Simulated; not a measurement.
Results at the PBE0-D4/def2-TZVP geometry: HOMO energy (PBE0/def2-TZVPP) -6.19 eV; HOMO energy (ωB97M-V/def2-TZVPP) -8.22 eV; size of the dipole moment (PBE/def2-TZVPP) 0.73 D.

Each molecule was computed in one conformer, which needn't be the lowest.

(1) Which molecule gave them?
A. `[SiH3][N]([GeH3])c1ccccc1`
B. `CN([SiH2]Cl)[SiH2]Cl`
C. `BN(C=C)CC`
D. `C[N]([GeH3])[Si](C)(C)C`

Answers

(1) A. The others give `BN(C=C)CC`: -6.71, -8.87, 1.45; `CN([SiH2]Cl)[SiH2]Cl`: -7.88, -10.15, 0.88; `C[N]([GeH3])[Si](C)(C)C`: -6.45, -8.74, 0.40.

Wall-clock time of a run on species here: PBE0-D4/def2-TZVP vibrational analysis, 5.8 min. It ran on 4 threads of Arm Neoverse V1. Shared host; development build.
